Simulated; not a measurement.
```yaml
crystal:
  periodic: [false, false, false]
  atoms:
    - {symbol: Ga, position_ang: [-0.407433, 1.663141, -0.375408]}
    - {symbol: F, position_ang: [-0.556364, 2.206928, -2.057088]}
    - {symbol: F, position_ang: [-0.681695, 2.847962, 0.915608]}
    - {symbol: P, position_ang: [1.639309, 0.397208, -0.017970]}
    - {symbol: Ga, position_ang: [0.407312, -1.663134, 0.375782]}
    - {symbol: F, position_ang: [0.680746, -2.849378, -0.914103]}
    - {symbol: F, position_ang: [0.558174, -2.204885, 2.057928]}
    - {symbol: P, position_ang: [-1.639541, -0.397359, 0.017614]}
    - {symbol: H, position_ang: [2.461981, 0.839821, 1.057441]}
    - {symbol: H, position_ang: [2.549207, 0.372242, -1.113693]}
    - {symbol: H, position_ang: [-2.550625, -0.372209, 1.112399]}
    - {symbol: H, position_ang: [-2.461070, -0.840337, -1.058519]}
basis:
  gaussian: {orbitals: def2-TZVPD}
total_charge: -1
magnetization: {spin_polarized: true, initial_magnetization: 1}
hamiltonian: {xc: pbe0, dispersion: d4}
scf: {omitted_lower_state_checks: [starts]}
output: {orbitals: {seedname: orbitals}}
```

```sh
$ dft run in.yaml --threads 4 --pin off --events-out ev --progress --plain --max-ram 4787MiB
```

(1) Does this run fit into the memory that it is given?

Results:

(1) No. It has 390 basis functions, and the program plans for 6 GiB where 5 GiB are given.

Cost: the PBE0-D4/def2-TZVPD single point behind this (12 atoms in its input) lasted 7 s of wall time on 4 threads of Arm Neoverse V1. The host was shared, and the program was a development build.
